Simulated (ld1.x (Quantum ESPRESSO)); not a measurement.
# fermium: one change to a TM potential, before and after

- Element: fermium (Fm)
- Generator: ld1.x (Quantum ESPRESSO) 7.5
- Type: norm-conserving Troullier–Martins (Kleinman–Bylander form)
- Functional: PW91
- Relativity: scalar-relativistic
- Frozen core: [Rn]
- Valence charge: 14
- Reference configuration: 5f11 6d1 7s2 7p0
- Partial waves: 7s (bound): rc 2.55 bohr; 7p (bound, empty): rc 4.20 bohr; 6d (bound): rc 3.20 bohr; 5f (bound): rc 1.25 bohr
- Local potential: all-electron potential smoothed inside 2.65 bohr (lloc = -2)
- Core correction: Bessel-smoothed model core inside 1.00 bohr

Change: reference 5f12 6d1 7s1 7p0.

Cutoffs: the cutoffs (Ry, on a coarse ladder) from which the occupation-weighted sum of valence levels, in a spherical-Bessel basis at the reference potential, stays within 10 and 1 mRy of its value at 400 Ry; they do not see the model core or the augmentation charge, which bear on the density cutoff. Errors are all-electron minus pseudo energies relative to the spin-unpolarised reference configuration.

Question: What does the change do?

Answer: The potential gets neither clearly harder nor softer (180 Ry and 260 Ry → 180 Ry and 260 Ry); the f channel sets the loose cutoff, while the largest relative change is in d, which becomes softer; neither file shows a bound ghost at the reference potential, the only one tested.

```tsv
quantity	base	changed
cutoff, loose	180 Ry	180 Ry
cutoff, tight	260 Ry	260 Ry
loose cutoff by channel (10 mRy a level)	s 6 Ry, d 10 Ry, f 160 Ry	s 6 Ry, d 8 Ry, f 160 Ry
bound ghosts	none	none
largest error over its own tests, meV	-1970	-5003
s: phases at 4.54 bohr within 0.05 rad from the reference energy up to (Ry; the scan ends near 5)	0.3	0.3
p: phases at 4.54 bohr within 0.05 rad from the reference energy up to (Ry; the scan ends near 5)	n/a	n/a
d: phases at 4.54 bohr within 0.05 rad from the reference energy up to (Ry; the scan ends near 5)	3.2	3.3
f: phases at 4.54 bohr within 0.05 rad from the reference energy up to (Ry; the scan ends near 5)	0.5	0.6
```

Base: These tests converged, but a pseudo level misses the all-electron one widely, so the file describes the atom poorly there or has found another state: 5f12 6d0 7s2 7p0: 5f by 1.1 eV; 5f10 6d0 7s0 7p0: empty 7p by 4.5 eV (a node warning on the way). Changed file: These tests converged, but a pseudo level misses the all-electron one widely, so the file describes the atom poorly there or has found another state: 5f10 6d0 7s0 7p0: 5f by 5.1 eV (a node warning on the way).

Of two timed runs behind this, the shorter took 2 s of wall time and the longer 3 s, on one thread (processor not recorded).
